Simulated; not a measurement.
Input (CCSD(T)/def2-SVPD):

Input:
```yaml
crystal:
  periodic: [false, false, false]
  atoms:
    - {symbol: Re, position_ang: [0.21625911, -0.09152644, -0.10563916]}
    - {symbol: O, position_ang: [1.62850024, -0.68922334, -0.79549666]}
    - {symbol: Cl, position_ang: [0.50393465, 0.92872460, 1.89139570]}
    - {symbol: Cl, position_ang: [-0.85993252, 1.45442051, -1.35610997]}
    - {symbol: Cl, position_ang: [-1.36443947, -1.65501162, 0.30512075]}
basis:
  gaussian:
    orbitals: def2-SVPD
magnetization: {spin_polarized: true, initial_magnetization: 2}
correlation: {method: ccsd_t, electrons: outside_noble_gas}
output: {forces: true}
```

End of the output:

```
mean field evaluation 4: about -41647.1673 eV, gradient 4.6e0 eV
mean field evaluation 8: about -41647.3742 eV, gradient 3.1e-1 eV
mean field evaluation 16: about -41647.3806 eV, gradient 1.9e-6 eV
mean field evaluation 32: about -41647.2946 eV, gradient 1.3e0 eV
mean field evaluation 64: about -41638.4622 eV, gradient 2.2e1 eV
mean field evaluation 96: about -41641.6509 eV, gradient 3.4e-2 eV
mean field evaluation 128: about -41645.2651 eV, gradient 8.9e-1 eV
mean field evaluation 160: about -41641.7380 eV, gradient 1.1e0 eV
mean field evaluation 192: about -41644.9863 eV, gradient 5.5e-2 eV
mean field evaluation 224: about -41643.4829 eV, gradient 1.6e-1 eV
mean field evaluation 256: about -41643.3626 eV, gradient 3.2e0 eV
mean field -41647.38061069 eV, -1530.5130078345 hartree, gradient 1.9e-6 eV, S^2 2.036283; 6 other end points of the search recorded, 0 dependent functions left out
determinant -41647.38061069 eV, -1530.5130078345 hartree, with singles and doubles -41671.10204320 eV, -1531.3847544001 hartree
determinant -41645.52093172 eV, -1530.4446658926 hartree, with singles and doubles -41669.04681582 eV, -1531.3092261870 hartree
determinant -41644.98806028 eV, -1530.4250832286 hartree, with singles and doubles -41668.85669199 eV, -1531.3022392650 hartree
20 core orbitals not correlated
reference -41647.38061069 eV, -1530.5130078345 hartree; 18, 16 occupied and 101, 103 virtual orbitals, 1274 factors
densities: 3.65 GiB planned
second order -23.94482596 eV of doubles, -0.00000000 eV of singles
coupled cluster: 2.19 GiB planned
cycle   1  -23.69834868 eV  change   -4.4e-1 eV  update   3.4e-2
cycle   2  -23.73835345 eV  change   -4.0e-2 eV  update   8.9e-3
cycle   3  -23.74054739 eV  change   -2.2e-3 eV  update   4.9e-3
cycle   4  -23.74494036 eV  change   -4.4e-3 eV  update   2.3e-3
cycle   5  -23.74550460 eV  change   -5.6e-4 eV  update   1.6e-3
cycle   6  -23.74674580 eV  change   -1.2e-3 eV  update   9.9e-4
cycle   7  -23.74694726 eV  change   -2.0e-4 eV  update   4.7e-4
cycle   8  -23.74655751 eV  change    3.9e-4 eV  update   2.8e-4
cycle   9  -23.74669657 eV  change   -1.4e-4 eV  update   1.4e-4
cycle  10  -23.74648506 eV  change    2.1e-4 eV  update   6.4e-5
cycle  11  -23.74654518 eV  change   -6.0e-5 eV  update   2.5e-5
cycle  12  -23.74652911 eV  change    1.6e-5 eV  update   1.2e-5
cycle  13  -23.74653250 eV  change   -3.4e-6 eV  update   5.7e-6
cycle  14  -23.74653299 eV  change   -4.9e-7 eV  update   2.9e-6
cycle  15  -23.74653381 eV  change   -8.2e-7 eV  update   1.4e-6
cycle  16  -23.74653377 eV  change    4.0e-8 eV  update   6.2e-7
perturbative correction -1.20191923 eV, -0.0441697170 hartree
the calculation of the forces begins
Total energy: -41672.32906369 eV, -1531.4298465714 hartree
Atom 0 at     0.216259    -0.091526    -0.105639 Å, force    -0.269630     0.114114     0.131710 eV/Å
Atom 1 at     1.628500    -0.689223    -0.795497 Å, force     0.795079    -0.336498    -0.388384 eV/Å
Atom 2 at     0.503935     0.928725     1.891396 Å, force     0.094350     0.245725     0.488592 eV/Å
Atom 3 at    -0.859933     1.454421    -1.356110 Å, force    -0.246802     0.377220    -0.323726 eV/Å
Atom 4 at    -1.364439    -1.655012     0.305121 Å, force    -0.372997    -0.400561     0.091808 eV/Å
Dipole moment:     0.047896    -0.020271    -0.023396 e Å
```

The spin state was set by rule; other spins were not relaxed.
